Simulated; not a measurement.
`[SiH3][SnH2][Cl]` + `C[Se][SiH3]` → `[SiH3]C[Se][SiH3]` + `[Cl][SnH3]`  (formal exchange of groups at the Si–Sn bond)

Gas-phase electronic energies from the program, PBE0-D4/def2-TZVP geometries. CCSD(T)/CBS adds triple-zeta CCSD(T) − MP2 to the extrapolated MP2 energy (def2 sets, frozen cores). DFT in def2-TZVPP. Elements past krypton have def2 core potentials. For Se, Sn outer-core shells are correlated without core-valence functions, which leaves a few kJ/mol of doubt a bond. Scalar relativity is left out up to krypton. Each species was taken in one conformer, which may not be the lowest.

```json
{"level": "PBE-D4", "ΔE (kJ/mol)": "42.3"}
{"level": "r2SCAN-D4", "ΔE (kJ/mol)": "38.7"}
{"level": "PBE0-D4", "ΔE (kJ/mol)": "40.4"}
{"level": "ωB97X-V", "ΔE (kJ/mol)": "34.3"}
{"level": "B2PLYP", "ΔE (kJ/mol)": "37.7"}
{"level": "r2SCAN", "ΔE (kJ/mol)": "39.7"}
{"level": "CCSD/def2-TZVPP", "ΔE (kJ/mol)": "33.1"}
{"level": "CCSD(T)/def2-TZVPP", "ΔE (kJ/mol)": "32.1"}
```

(1) What does CCSD(T)/CBS give? (Best estimate.)

Largest T1 diagnostic among the species: 0.012.

## Answers

(1) Computed: +36.4 kJ/mol. The listed levels differ from it by 5.9, 2.3, 4.0, -2.1, 1.3, 3.3, -3.3, -4.3 kJ/mol.

The D4 term adds −5.7 kJ/mol with B3LYP and −3.0 kJ/mol with PBE0; it sums over pairs of atoms, weighted by their polarisabilities, and B3LYP, whose exchange is more repulsive, gets the larger term. In def2-TZVPP, CCSD(T) changes the Hartree–Fock value by −4.0 kJ/mol (the triples alone add −1.0 kJ/mol) and MP2 changes it by −5.0 kJ/mol.

B3LYP here is the variant with VWN-RPA as its local correlation; programs differ in this.

CCSD(T)/CBS has its own doubt, a few kJ/mol and more with outer-core shells, so smaller differences from it don't rank the levels.

Wall times of runs on species here (5 to 12 atoms): PBE-D4/def2-TZVPP single point (4 runs), 1.1 to 5.5 s each on 2 to 4 threads; r2SCAN-D4/def2-TZVPP single point (4 runs), 1.9 to 11 s each on 2 to 4 threads; PBE0-D4/def2-TZVP relaxation (4 runs), 5.5 to 36 s each on 2 to 4 threads; PBE0-D4/def2-TZVP vibrational analysis (3 runs), 15 s to 4 min each on 2 threads. The processor was AMD EPYC 7B13 (where recorded). Some hosts were shared with other jobs. The program was a development build.
